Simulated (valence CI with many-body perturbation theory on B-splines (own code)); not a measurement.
E1 line list for Ra54+

Calculated by configuration interaction combined with many-body perturbation theory (CI+MBPT): six valence electrons over a frozen Dirac-Fock core [Ar] 3d10, radial functions for each j: 9 s, 9 p, 8 d, 6 f, 3 g, 1 h, with the one-electron correlation potential Σ1, the two-electron term Σ2, the three-electron term Σ3, Breit, model QED; selected CI, second order for the rest, scaled by the run's own slope (own B-spline code, finite nucleus).

No measured spectrum was set against this ion. As an estimate, large intervals hold to a few tenths of a per cent, small ones and those within an open d or f shell to about a per cent. Among the levels kept, up to 640 cm⁻¹ of a level comes from second order outside the variational space, and about a tenth of that is noise between levels of different J, which matters for small intervals.

Lines 1 to 50 of 161 in falling wavelength, among levels below 515.89 eV, chosen from the strongest by gf and those to the six lowest levels. Wavelengths and rates use the calculated energies. Electric multipoles are in the length gauge with retardation, E1 and E2 with the static RPA response of the core. Weak lines are less certain than strong ones. Lines between different terms over intervals too small for the method are left out, as are lines whose strength nearly cancels. The highest levels of a list are the least certain.

Levels are named by their leading jj configuration (3d3/2^4 stands for four electrons in 3d with j = 3/2), which in mixed levels can hold well under half, so a name can repeat and another be missing. Letters in brackets count levels of one name in rising energy.

```tsv
λ vac (Å)	Upper	Lower	A (s⁻¹)	S (a.u.)
2000	(4s^2 4p1/2^2 4p3/2 4f5/2) J=4	(4s^2 4p1/2 4p3/2^2 4d5/2) J=5	1.31e+04	4.65e-04
807.6	(4s^2 4p1/2 4p3/2^2 4d5/2) J=2 [b]	(4s^2 4p1/2^2 4p3/2 4f5/2) J=1	1.85e+05	2.40e-04
753.1	(4s^2 4p1/2^2 4p3/2 4f7/2) J=5	(4s^2 4p1/2 4p3/2^2 4d5/2) J=5	2.11e+05	4.89e-04
684.4	(4s^2 4p1/2^2 4p3/2 4d5/2) J=2	(4s^2 4p1/2 4p3/2^3) J=2	3.40e+05	2.69e-04
679.9	(4s^2 4p1/2^2 4p3/2 4f7/2) J=4	(4s^2 4p1/2 4p3/2^2 4d5/2) J=4 [b]	9.13e+04	1.27e-04
676.1	(4s^2 4p1/2^2 4p3/2 4f7/2) J=3	(4s^2 4p1/2 4p3/2^2 4d5/2) J=4 [b]	3.46e+05	3.69e-04
602.5	(4s^2 4p1/2^2 4p3/2 4f5/2) J=2	(4s^2 4p1/2 4p3/2^2 4d3/2) J=1 [c]	3.08e+05	1.66e-04
568.7	(4s^2 4p1/2 4p3/2^2 4d5/2) J=4 [b]	(4s^2 4p1/2^2 4d3/2 4d5/2) J=4	1.67e+05	1.36e-04
523.7	(4s^2 4p1/2^2 4p3/2 4d5/2) J=2	(4s^2 4p1/2 4p3/2^3) J=1	4.32e+05	1.53e-04
520.5	(4s^2 4p1/2 4p3/2^2 4d5/2) J=5	(4s^2 4p1/2^2 4d3/2 4d5/2) J=4	7.94e+05	6.07e-04
486.7	(4s^2 4p1/2 4p3/2^2 4d5/2) J=4 [b]	(4s^2 4p1/2^2 4d3/2 4d5/2) J=3	6.27e+05	3.21e-04
478.6	(4s^2 4p1/2^2 4p3/2 4f7/2) J=4	(4s^2 4p1/2 4p3/2^2 4d5/2) J=3 [a]	3.27e+05	1.59e-04
478.1	(4s^2 4p1/2^2 4p3/2 4f7/2) J=5	(4s^2 4p1/2 4p3/2^2 4d5/2) J=4 [a]	3.03e+05	1.79e-04
438.3	(4s^2 4p1/2 4p3/2^2 4d3/2) J=3 [a]	(4s^2 4p1/2^2 4d3/2^2) J=2	7.39e+05	2.15e-04
436.2	(4s^2 4p1/2 4p3/2^3) J=1	(4s^2 4p1/2^2 4p3/2 4d3/2) J=1	1.85e+05	2.27e-05
430.6	(4s^2 4p1/2^2 4p3/2 4f5/2) J=3	(4s^2 4p1/2 4p3/2^2 4d3/2) J=3 [b]	8.35e+05	2.30e-04
423.3	(4s^2 4p1/2 4p3/2^3) J=1	(4s^2 4p1/2^2 4p3/2 4d3/2) J=0	1.95e+05	2.20e-05
385.5	(4s^2 4p1/2^2 4p3/2 4f5/2) J=1	(4s^2 4p1/2 4p3/2^2 4d3/2) J=1 [b]	7.88e+05	6.68e-05
374.1	(4s^2 4p1/2 4p3/2^3) J=1	(4s^2 4p1/2^2 4p3/2 4d3/2) J=2	1.27e+05	9.83e-06
371.9	(4s^2 4p1/2^2 4p3/2 4f5/2) J=2	(4s^2 4p1/2 4p3/2^2 4d3/2) J=3 [b]	9.35e+05	1.19e-04
370.6	(4s^2 4p1/2 4p3/2^3) J=2	(4s^2 4p1/2^2 4p3/2 4d3/2) J=3	9.89e+04	1.24e-05
364.8	(4s^2 4p1/2 4p3/2^3) J=2	(4s^2 4p1/2^2 4p3/2 4d3/2) J=1	1.99e+06	2.38e-04
364.8	(4s^2 4p1/2^2 4p3/2 4f5/2) J=1	(4s^2 4p1/2 4p3/2^2 4d3/2) J=2 [c]	2.96e+06	2.12e-04
339.3	(4s^2 4p1/2^2 4p3/2 4d5/2) J=1	(4s^2 4p1/2 4p3/2^3) J=2	1.79e+06	1.03e-04
331.7	(4s^2 4p1/2^2 4d3/2 4d5/2) J=2	(4s^2 4p1/2 4p3/2^2 4d3/2) J=2 [a]	1.02e+06	9.17e-05
327.5	(4s^2 4p1/2^2 4p3/2 4f5/2) J=4	(4s^2 4p1/2 4p3/2^2 4d3/2) J=3 [b]	4.33e+06	6.75e-04
320.4	(4s^2 4p1/2 4p3/2^3) J=2	(4s^2 4p1/2^2 4p3/2 4d3/2) J=2	1.12e+06	9.10e-05
306.5	(4s^2 4p1/2^2 4d3/2 4d5/2) J=1	(4s^2 4p1/2 4p3/2^2 4d3/2) J=1 [a]	1.84e+06	7.86e-05
288.1	(4s^2 4p1/2 4p3/2^2 4d3/2) J=1 [b]	(4s^2 4p1/2^2 4d3/2^2) J=0	2.75e+06	9.75e-05
280.9	(4s^2 4p1/2^2 4p3/2 4f5/2) J=2	(4s^2 4p1/2 4p3/2^2 4d3/2) J=2 [b]	7.16e+06	3.92e-04
266.5	(4s^2 4p1/2^2 4p3/2 4f5/2) J=1	(4s^2 4p1/2 4p3/2^2 4d3/2) J=2 [b]	2.18e+07	6.12e-04
264.4	(4s^2 4p1/2^2 4p3/2 4f5/2) J=3	(4s^2 4p1/2 4p3/2^2 4d3/2) J=4	4.25e+07	2.71e-03
241.7	(4s^2 4p1/2 4p3/2^2 4d3/2) J=3 [b]	(4s^2 4p1/2^2 4d3/2^2) J=2	3.06e+06	1.49e-04
239.3	(4s^2 4p1/2^2 4p3/2 4f5/2) J=3	(4s^2 4p1/2 4p3/2^2 4d3/2) J=3 [a]	5.88e+06	2.79e-04
233.7	(4s^2 4p1/2 4p3/2^2 4d3/2) J=2 [c]	(4s^2 4p1/2^2 4d3/2^2) J=2	3.12e+06	9.84e-05
221.5	(4s^2 4p1/2^2 4p3/2 4f5/2) J=4	(4s^2 4p1/2 4p3/2^2 4d3/2) J=4	3.70e+07	1.78e-03
220.0	(4s^2 4p1/2^2 4p3/2 4f5/2) J=2	(4s^2 4p1/2 4p3/2^2 4d3/2) J=3 [a]	4.16e+07	1.09e-03
203.7	(4s^2 4p1/2^2 4p3/2 4f5/2) J=4	(4s^2 4p1/2 4p3/2^2 4d3/2) J=3 [a]	3.13e+06	1.18e-04
194.5	(4s^2 4p1/2^2 4p3/2 4f5/2) J=1	(4s^2 4p1/2 4p3/2^2 4d3/2) J=2 [a]	1.40e+07	1.53e-04
174.6	(4s^2 4p1/2^2 4p3/2 4f7/2) J=3	(4s^2 4p1/2 4p3/2^2 4d3/2) J=3 [a]	1.14e+07	2.09e-04
163.2	(4s^2 4p1/2^2 4p3/2 4f7/2) J=3	(4s^2 4p1/2 4p3/2^2 4d3/2) J=2 [a]	6.46e+06	9.69e-05
138.4	(4s^2 4p3/2^4) J=0	(4s 4p1/2^2 4p3/2^3) J=1	1.43e+08	1.87e-04
127.7	(4s^2 4p1/2^2 4d3/2 4d5/2) J=1	(4s 4p1/2^2 4p3/2^3) J=2	7.71e+06	2.37e-05
121.7	(4s^2 4p1/2^2 4p3/2 4f5/2) J=2	(4s 4p1/2^2 4p3/2^3) J=1	9.50e+07	4.23e-04
118.9	(4s^2 4p1/2^2 4p3/2 4f5/2) J=1	(4s 4p1/2^2 4p3/2^3) J=1	5.52e+07	1.37e-04
109.4	(4s^2 4p1/2^2 4p3/2 4f5/2) J=3	(4s 4p1/2^2 4p3/2^3) J=2	1.97e+07	8.91e-05
105.1	(4s^2 4p1/2^2 4p3/2 4f5/2) J=2	(4s 4p1/2^2 4p3/2^3) J=2	4.90e+07	1.40e-04
103.0	(4s^2 4p1/2^2 4p3/2 4f5/2) J=1	(4s 4p1/2^2 4p3/2^3) J=2	1.11e+07	1.79e-05
93.53	(4s^2 4p1/2^2 4p3/2 4f7/2) J=3	(4s 4p1/2^2 4p3/2^3) J=2	1.39e+08	3.94e-04
93.02	(4s^2 4p1/2^2 4d3/2^2) J=2	(4s^2 4p1/2^2 4p3/2 4d5/2) J=1	8.00e+07	1.59e-04
```

Run time: the calculation behind this took 15 min of wall time on one thread of Intel Xeon at 2.3 GHz. The host was shared with other jobs.
